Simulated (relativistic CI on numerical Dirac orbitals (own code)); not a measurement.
# Db3+: computed level list

These numbers are calculated, not measured: Dirac-Coulomb-Breit CI, KLI orbitals optimised for each configuration, a model potential for QED, valence Slater integrals scaled by 0.85, P86 correlation energy added to each configuration (own radial code, finite nucleus).

CI space (outside the closed core [Rn]): 5f¹⁴6d², 5f¹⁴7s², 5f¹⁴6d7p, 5f¹⁴7s7p, 5f¹⁴6d6f, 5f¹⁴6d8s, 5f¹⁴6d7d, 5f¹⁴7s8s, 5f¹⁴6f², 5f¹⁴6d8p, 5f¹⁴7p², 5f¹⁴6f7s, 5f¹⁴6d8d, 5f¹⁴6d7f, 5f¹⁴5g², 5f¹³6d³. Levels of other configurations are missing.

The lowest level is 5f¹⁴6d² ³F2, with 87 % of that term; Hund's rules for 5f¹⁴6d² give ³F with J = 2, in agreement.

```
No.  Configuration  Term  J  E (cm⁻¹)    %  Next component (%)  Landé g
  1        5f¹⁴6d²    ³F  2       0.0   87               12 ¹D    0.714
  2        5f¹⁴6d²    ³F  3    7635.7  100                        1.083
  3        5f¹⁴6d²    ³P  0    9371.5   61       20 5f¹⁴7s² ¹S         
  4        5f¹⁴6d²    ³F  4   13300.0   80               20 ¹G    1.201
  5        5f¹⁴6d²    ¹D  2   14058.5   46               44 ³P    1.186
  6        5f¹⁴7s²    ¹S  0   15414.8   66       30 5f¹⁴6d² ³P         
  7        5f¹⁴6d²    ³P  1   15801.8  100                        1.501
  8        5f¹⁴6d²    ¹G  4   22640.5   80               20 ³F    1.049
  9        5f¹⁴6d²    ³P  2   24242.9   55               42 ¹D    1.266
 10        5f¹⁴6d²    ¹S  0   42469.8   76       12 5f¹⁴7s² ¹S         
 11       5f¹⁴6d7p   ³F°  2   56313.7   73              22 ¹D°    0.770
 12       5f¹⁴6d7p   ³D°  1   58361.8   31     24 5f¹⁴7s7p ³P°    1.021
 13       5f¹⁴7s7p   ³P°  0   60743.5   98      2 5f¹⁴6d7p ³P°         
 14       5f¹⁴7s7p   ³P°  1   69564.1   58     34 5f¹⁴6d7p ³D°    1.120
 15       5f¹⁴6d7p   ³P°  2   70064.5   38              38 ³D°    1.248
 16       5f¹⁴6d7p   ³F°  3   70786.7   62              21 ³D°    1.123
 17       5f¹⁴6d7p   ³D°  2   83002.7   48              27 ¹D°    1.028
 18       5f¹⁴6d7p   ³F°  3   86064.2   37              33 ¹F°    1.129
 19       5f¹⁴6d7p   ³P°  1   86679.8   44              30 ³D°    1.113
 20       5f¹⁴6d7p   ³P°  0   88484.8   97      2 5f¹⁴7s7p ³P°         
 21       5f¹⁴7s7p   ³P°  2   90425.5   93      3 5f¹⁴6d7p ¹D°    1.478
 22       5f¹⁴6d7p   ³F°  4   93714.7  100                        1.250
 23       5f¹⁴6d7p   ³P°  1   93901.3   40     27 5f¹⁴7s7p ¹P°    1.214
 24       5f¹⁴6d7p   ³P°  2   95328.2   54              29 ¹D°    1.310
 25       5f¹⁴6d7p   ¹F°  3   96402.5   49              49 ³D°    1.165
 26       5f¹⁴7s7p   ¹P°  1  113132.3   53     32 5f¹⁴6d7p ¹P°    1.032
 27        5f¹⁴7p²    ³P  0  130471.2   71               18 ¹S         
 28       5f¹⁴6d8s    ³D  1  136751.6   95       4 5f¹⁴6d7d ³D    0.502
 29       5f¹⁴6d8s    ³D  2  137237.5   63               34 ¹D    1.109
 30       5f¹⁴6d7d    ³G  3  141740.4   68               27 ¹F    0.844
 31       5f¹⁴6d7d    ³D  1  141921.9   59               32 ¹P    0.740
 32       5f¹⁴6d7d    ³F  2  144202.7   62               25 ¹D    0.825
 33       5f¹⁴6d7d    ³P  1  144983.0   31       26 5f¹⁴7p² ³P    1.503
 34       5f¹⁴6d7d    ³F  3  144983.2   27               23 ¹F    1.055
 35       5f¹⁴6d7d    ³D  2  145202.7   63               13 ³P    1.154
 36       5f¹⁴6d7d    ³G  4  146759.5   76               17 ¹G    1.056
 37       5f¹⁴6d8s    ³D  3  147819.2   91       4 5f¹⁴6d7d ¹F    1.307
 38       5f¹⁴6d8s    ¹D  2  148537.1   59               31 ³D    1.026
 39       5f¹⁴7s8s    ³S  1  148712.6   60       22 5f¹⁴7p² ³P    1.836
 40       5f¹⁴6d7d    ³P  0  150000.6   60               25 ¹S         
 41       5f¹⁴6d7d    ³D  2  153137.6   33       17 5f¹⁴7p² ¹D    1.149
 42       5f¹⁴6d6f   ³H°  4  153523.6   44              40 ¹G°    0.940
 43       5f¹⁴6d7d    ³F  3  153583.5   65               26 ¹F    1.038
 44       5f¹⁴6d7d    ¹P  1  153883.8   42               19 ³D    1.198
 45       5f¹⁴6d6f   ³F°  2  154143.4   63              22 ¹D°    0.783
 46       5f¹⁴6d6f   ³H°  4  154593.1   44              29 ³G°    0.968
 47       5f¹⁴6d7d    ³D  3  154759.8   73               19 ¹F    1.257
 48       5f¹⁴6d6f   ³F°  3  155072.7   53              34 ³G°    0.994
 49       5f¹⁴7s8s    ¹S  0  155261.7   81      15 5f¹⁴6d7d ³P         
 50       5f¹⁴6d7d    ³F  4  155701.1   50               27 ¹G    1.137
 51       5f¹⁴6d7d    ³G  5  155798.6  100                        1.200
 52       5f¹⁴6d8p   ³D°  1  156309.4   45              22 ¹P°    0.791
 53       5f¹⁴6d6f   ³H°  5  156311.0   73              15 ¹H°    1.046
 54       5f¹⁴6d8p   ³F°  2  156324.1   66              20 ¹D°    0.770
 55       5f¹⁴6d6f   ³G°  3  156382.4   36              35 ¹F°    0.967
 56       5f¹⁴6d7d    ³S  1  157890.5   34               20 ¹P    1.613
 57       5f¹⁴6d6f   ³P°  2  158174.6   46              27 ³D°    1.277
 58       5f¹⁴6d7d    ³P  1  158506.6   58               22 ³S    1.610
 59       5f¹⁴6d7d    ¹G  4  159302.7   55               42 ³F    1.106
 60       5f¹⁴6d7d    ³P  2  159327.8   56       30 5f¹⁴7p² ¹D    1.343
 61       5f¹⁴6d7d    ¹D  2  159719.9   59       15 5f¹⁴7p² ³P    1.116
 62       5f¹⁴6d6f   ³D°  1  161064.7   45              17 ³P°    0.777
 63       5f¹⁴6d6f   ³F°  4  163535.4   49              41 ¹G°    1.122
 64       5f¹⁴6d7d    ¹S  0  163684.4   62               19 ³P         
 65       5f¹⁴6d6f   ³H°  6  164495.8  100                        1.167
 66       5f¹⁴6d8p   ³D°  2  165256.9   38     17 5f¹⁴6d6f ¹D°    1.007
 67       5f¹⁴6d6f   ³F°  3  165407.2   28              24 ³G°    1.001
 68       5f¹⁴6d6f   ³G°  4  165439.0   62              18 ³F°    1.071
 69       5f¹⁴6d8p   ³F°  3  166143.5   73              14 ¹F°    1.072
 70       5f¹⁴6d6f   ¹D°  2  166179.0   32     16 5f¹⁴6d8p ³D°    1.031
```

Energies count from the lowest computed level; ° marks odd parity.

The mean weight of the leading LS term, summed over parents, in these 70 levels is 61 %, and that of the leading jj configuration (from the same eigenvectors) 81 %, so jj coupling describes them better and the LS labels are nominal.

Correlation outside the listed configurations is missing or only estimated: errors of thousands of cm⁻¹ between configurations and terms are usual at this charge. Rates and lifetimes follow the computed energies and can be off by large factors. The fine structure of a lone outer electron comes out too small, for d and f at times inverted, and misplaced configurations move strength between like terms.

Landé's interval rule says that E(J) − E(J−1) = AJ with one A. For the ground term the intervals give A = 2545.2, 1416.1 cm⁻¹ for J = 3, 4; the multiplet is regular.

LS names give the leading component of a level, which can be under half, so a name can repeat, a term be missing and a line seem to break the LS rules.

Run time: the calculation behind this took 2.6 s (wall time) on one thread (processor not recorded).
